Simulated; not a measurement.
Species: Ac IV. Configuration: [Xe] 4f14 5d8 6s2 6p6 5f2 (not the ground configuration). Method: scalar-relativistic Kohn-Sham, MS2 meta-GGA, spin-polarised, spherical densities, finite nucleus; open shells are filled with parallel spins first (spin-orbit coupling, left out, can overturn this in heavy ions); meta-GGA in the generalised Kohn-Sham scheme; Fermi nuclear charge, rms radius 5.6697 fm; computed with a radial shooting solver on a logarithmic mesh with Libxc functionals.

Local quantities along the radius. ELF = 1/(1 + alpha^2) is the electron localisation function; alpha = (tau - tau_W)/tau_unif compares the Pauli kinetic energy density with that of the uniform gas (summed over spins). tau is taken from the large components.

r (bohr)    ELF    alpha
0.001643  0.999  0.02738
0.002227  0.999  0.03383
0.003018  0.998  0.04460
0.00409   0.996  0.06388
0.005543  0.990   0.1016
0.007512  0.967   0.1835
0.01026   0.871   0.3847
0.01391   0.593   0.8284
0.01885   0.348    1.369
0.02555   0.419    1.178
0.03462   0.673   0.6963
0.04693   0.731   0.6059
0.0636    0.481    1.038
0.08688   0.379    1.279
0.1177    0.668   0.7044
0.1596    0.605   0.8082
0.2163    0.300    1.526
0.2931    0.648   0.7369
0.3972    0.651   0.7326
0.5427    0.322    1.451
0.7355    0.591   0.8317
0.9968    0.480    1.042
1.351     0.376    1.289
1.831     0.674   0.6962
2.481     0.545   0.9133
3.39      0.083    3.320
4.594     0.001    29.02
6.226     0.000    513.5

On this mesh the ELF has minima near r = 0.022, 0.075, 0.22, 0.54, 1.2 bohr, which separate the shells, and maxima near 0.040 (0.74), 0.14 (0.71), 0.34 (0.72), 0.86 (0.62), 2.1 (0.67).

Run time: the calculation behind this took 0.28 s on one thread (processor not recorded).
